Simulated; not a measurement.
Computed with an electronic-structure code on PBE0-D4/def2-TZVP structures; ΔE is electronic, products minus reactants. CBS: MP2 limit from def2 TZ/QZ plus the TZ coupled-cluster correction, frozen cores. Functionals use def2-TZVPP. B3LYP here is the variant with VWN-RPA as its local correlation; programs differ in this. def2 core potentials past Kr. For Sn outer-core shells are correlated without core-valence functions, which leaves a few kJ/mol of doubt a bond. One conformer a species, not always the lowest.

Reaction (redistribution): `F[SiH2][CH2][SnH2][F]` + `FC[SiH2]F` → `FC[SiH2][SiH2]F` + `F[CH2][SnH2][F]`

`F[SiH2][CH2][SnH2][F]`:

Cartesian coordinates in Å:
```
F 0.475 2.676 1.242
Si -0.339 1.408 0.687
C 0.884 0.172 0.031
Sn -0.069 -1.570 -0.740
F -1.938 -1.165 -0.444
H -1.231 1.900 -0.387
H -1.104 0.850 1.825
H 1.567 -0.135 0.827
H 1.476 0.622 -0.771
H 0.211 -2.991 0.156
H 0.067 -1.769 -2.425
```

`FC[SiH2]F`:

```xyz
8

F    -1.704    0.912    0.188
C    -0.872   -0.010   -0.433
Si    0.822   -0.063    0.385
F     1.611    1.295    0.087
H    -0.792    0.257   -1.493
H    -1.345   -0.998   -0.377
H     1.590   -1.186   -0.208
H     0.691   -0.208    1.853
```

`FC[SiH2][SiH2]F`:

Z-matrix (Å, degrees):
```
C
Si 1 1.901
F 1 1.391 2 109.9
H 1 1.095 2 111.5 3 -119.9
H 1 1.095 2 111.0 3 119.7
Si 2 2.344 1 110.1 3 -54.8
H 2 1.489 1 109.9 3 65.7
H 2 1.490 1 107.8 3 -175.7
F 6 1.608 2 108.5 1 -56.4
H 6 1.487 2 111.5 1 -174.9
H 6 1.485 2 112.0 1 62.6
```

`F[CH2][SnH2][F]`:

Z-matrix (Å, degrees):
```
C
Sn 1 2.162
F 1 1.386 2 109.3
H 1 1.092 2 110.4 3 119.7
H 1 1.092 2 110.3 3 -119.7
F 2 1.931 1 102.5 3 179.5
H 2 1.703 1 114.1 3 -67.3
H 2 1.703 1 114.0 3 66.3
```

| level | ΔE (kJ/mol) | difference from CCSD(T)/CBS |
| --- | --- | --- |
| B3LYP-D4 | 259.8 | -22.0 |
| ωB97M-V | 275.3 | -6.5 |
| B2PLYP | 273.1 | -8.7 |
| PBE | 238.6 | -43.2 |
| B3LYP | 257.4 | -24.4 |
| HF/def2-TZVPP | 279.7 | -2.1 |
| MP2/def2-TZVPP | 297.4 | 15.6 |
| HF/def2-QZVPP | 282.7 | 0.9 |
| MP2/CBS(def2) | 302.3 | 20.5 |
| CCSD/CBS(def2) | 283.2 | 1.4 |
| CCSD(T)/CBS | 281.8 | 0 |

Largest T1 diagnostic among the species: 0.013.

From PBE to PBE0 (25 % exact exchange), in def2-TZVPP and without D4, ΔE moves by +14.3 kJ/mol.

CCSD(T)/CBS has its own doubt, a few kJ/mol and more with outer-core shells, so smaller differences from it don't rank the levels.

Wall-clock times of runs on species here (8 to 11 atoms): PBE0-D4/def2-TZVPP single point (4 runs), 1.2 to 6 s each on 2 to 4 threads; B3LYP-D4/def2-TZVPP single point (4 runs), 1.9 to 9.5 s each on 2 to 4 threads; MP2/def2-QZVPP single point (4 runs), 3.8 to 35 s each on 2 to 4 threads, plus one NVIDIA H100 GPU for one of the runs; wB97M-V/def2-TZVPP single point (4 runs), 4.7 to 21 s each on 2 to 4 threads; CCSD(T)/def2-TZVPP single point (4 runs), 4.4 s to 4.9 min each on 2 to 4 threads, plus one NVIDIA H100 GPU for one of the runs; PBE0-D4/def2-TZVP vibrational analysis (3 runs), 53 s to 3.8 min each on 2 to 4 threads. They ran on various AMD EPYC and Arm Neoverse processors. The hosts and some GPUs were shared, so the times are rough. The program was a development build.
